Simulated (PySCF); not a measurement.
# 29Si chemical shifts

Computational details: GIAO PBE0/pcSseg-1 shieldings, GFN2-xTB geometry, in PySCF 2.14 (one conformer, no solvent, relativity neglected, one averaged value for each set of equivalent atoms).

Shieldings were converted by a linear fit to measured shifts: 29Si: δ = 279.94 − 0.822σ (rms 8.9 ppm, 72 shifts, 25.8 ppm with the 6 outliers that the fit left out vs TMS, solution or neat liquid). A few per cent of atoms miss by over 2 rms, more outside the fitted compound classes.

**Question.** Give the 29Si shifts of `CN1CC[Si@@]1(N)CS[SiH3]`, `C/C(=C\C[SiH3])O[SiH2]CF`, `C=C[C@H]([SiH3])C1=C[SiH2]C1`, `CC#CC(=O)/C=C/[SiH](C)C`, `C=C[C@@H](C)C1=C[SiH2][SiH2]1`, `F[SiH2]CN(C[SiH3])C1CC1`.

**Answer.** 
| compound | environment | δ (ppm) |
| --- | --- | --- |
| [CH3:1][N:2]1[CH2:3][CH2:4][Si@@:5]1([NH2:6])[CH2:7][S:8][SiH3:9] | Si5: silicon bonded to 2 C, 2 N, in a 4-membered ring | -20.4 |
| [CH3:1][N:2]1[CH2:3][CH2:4][Si@@:5]1([NH2:6])[CH2:7][S:8][SiH3:9] | Si9: silicon bonded to S, 3 H | -47.7 |
| [CH3:1]/[C:2](=[CH:3]\[CH2:4][SiH3:5])[O:6][SiH2:7][CH2:8][F:9] | Si7: silicon bonded to C, O, 2 H | -37.8 |
| [CH3:1]/[C:2](=[CH:3]\[CH2:4][SiH3:5])[O:6][SiH2:7][CH2:8][F:9] | Si5: silicon bonded to C, 3 H | -68.6 |
| [CH2:1]=[CH:2][C@H:3]([SiH3:4])[C:5]1=[CH:6][SiH2:7][CH2:8]1 | Si7: silicon bonded to 2 C, 2 H, in a 4-membered ring | -50.3 |
| [CH2:1]=[CH:2][C@H:3]([SiH3:4])[C:5]1=[CH:6][SiH2:7][CH2:8]1 | Si4: silicon bonded to C, 3 H | -54.0 |
| CC#CC(=O)/C=C/[SiH](C)C | silicon bonded to 3 C, H | -22.5 |
| [CH2:1]=[CH:2][C@@H:3]([CH3:4])[C:5]1=[CH:6][SiH2:7][SiH2:8]1 | Si8: silicon bonded to C, Si, 2 H, in a 4-membered ring | -59.1 |
| [CH2:1]=[CH:2][C@@H:3]([CH3:4])[C:5]1=[CH:6][SiH2:7][SiH2:8]1 | Si7: silicon bonded to C, Si, 2 H, in a 4-membered ring | -67.0 |
| [F:1][SiH2:2][CH2:3][N:4]([CH2:5][SiH3:6])[CH:7]1[CH2:8][CH2:9]1 | Si2: silicon bonded to C, F, 2 H | -4.2 |
| [F:1][SiH2:2][CH2:3][N:4]([CH2:5][SiH3:6])[CH:7]1[CH2:8][CH2:9]1 | Si6: silicon bonded to C, 3 H | -67.1 |

**Question.** Match the shifts 144.1, -23.2, -41.4, -58.2 ppm to `CCC(=O)O[Si@H](O)N(C)C`, `N#C[C@H]([SiH3])C(F)(F)F`, `c1coc([SiH]2CCCC2)c1`, `[SiH2]=S`.

**Answer.** 144.1: [SiH2]=S (silicon bonded to S, 2 H); -23.2: c1coc([SiH]2CCCC2)c1 (silicon bonded to 3 C, H, in a 5-membered ring); -41.4: CCC(=O)O[Si@H](O)N(C)C (silicon bonded to N, 2 O, H); -58.2: N#C[C@H]([SiH3])C(F)(F)F (silicon bonded to C, 3 H).

Run times: 10 timed runs behind this (PBE0/pcSseg-1 NMR shielding; inputs of 4 to 23 atoms) needed 2.2 s to 3.2 min of wall time each (median 74 s), on one thread of various Arm Neoverse and Intel Xeon processors (where recorded). Some hosts were shared with other jobs.
